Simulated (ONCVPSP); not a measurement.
Scattering properties, ONCV potential for copper

```
Element                 : Cu (Z = 29)
Generator               : ONCVPSP 4.0.1
Type                    : optimised norm-conserving Vanderbilt (ONCV)
Functional              : PBE
Relativity              : scalar-relativistic
Frozen core             : [Ne]
Valence charge          : 19
Reference configuration : 3s2 3p6 3d10 4s1
Partial waves           : 3s+4s: rc 1.30 bohr, ncon 4, nbas 8, qcut 10 1/bohr, 3 projectors, debl 1.4 Ha; 3p: rc 1.15 bohr, ncon 4, nbas 8, qcut 11.8 1/bohr, 3 projectors, debl 3.3 Ha; 3d: rc 0.85 bohr, ncon 4, nbas 9, qcut 17.8 1/bohr, 2 projectors, debl 1.6 Ha; f scattering state at 0.13 Ha: rc 1.25 bohr, ncon 4, nbas 8, qcut 8.7 1/bohr, 2 projectors, debl 2.7 Ha
Local potential         : polynomial inside 0.65 bohr (lpopt 3, dvloc0 0 Ha)
Core correction         : none
```

The phase is arctan(r·R′/R) of the radial function R(r), unwrapped; energies in Ha, scanned from -6 to 5 Ha. A pole is an energy at which the radial function vanishes at the test radius. The pseudo phase is shifted by a multiple of π to meet the all-electron one at the reference energy, and phase errors are pseudo minus all-electron; the curves can meet again beyond the range given. Levels narrower than the energy grid can be missing from the lists of poles.

Problem. For each channel, where are the poles, and over which energies does the pseudopotential scatter like the atom?

Solution.

```tsv
channel	radius (bohr)	reference energy (Ha)	poles, all-electron	poles, pseudo	unbroken range about the reference energy with phases within 0.05 rad	phase error 1 Ha above the reference energy (rad)
s	1.32	-0.17	-3.81	-3.81	the whole range	+0.000
p	1.16	-2.65	-1.58	-1.58	the whole range	+0.000
d	0.86	-0.19	3.55	3.55	the whole range	-0.000
f	1.27	0.13	none	none	the whole range	+0.000
```

Phases in the d channel:

| E (Ha) | all-electron | pseudo |
| --- | --- | --- |
| -5.96 | 1.004 | 1.004 |
| -5.40 | 0.949 | 0.949 |
| -4.84 | 0.879 | 0.879 |
| -4.28 | 0.786 | 0.786 |
| -3.72 | 0.661 | 0.661 |
| -3.16 | 0.489 | 0.489 |
| -2.60 | 0.251 | 0.251 |
| -2.04 | -0.055 | -0.055 |
| -1.48 | -0.394 | -0.394 |
| -0.92 | -0.700 | -0.700 |
| -0.36 | -0.938 | -0.938 |
| 0.20 | -1.112 | -1.112 |
| 0.76 | -1.240 | -1.240 |
| 1.32 | -1.336 | -1.336 |
| 1.88 | -1.412 | -1.412 |
| 2.44 | -1.474 | -1.474 |
| 3.00 | -1.526 | -1.526 |
| 3.56 | -1.572 | -1.572 |
| 4.12 | -1.613 | -1.613 |
| 4.68 | -1.653 | -1.653 |

Timing: the ONCVPSP run behind this needed 11 s on one thread (processor not recorded). Launch command: `oncvpsp.x < Cu.dat > Cu.out`.
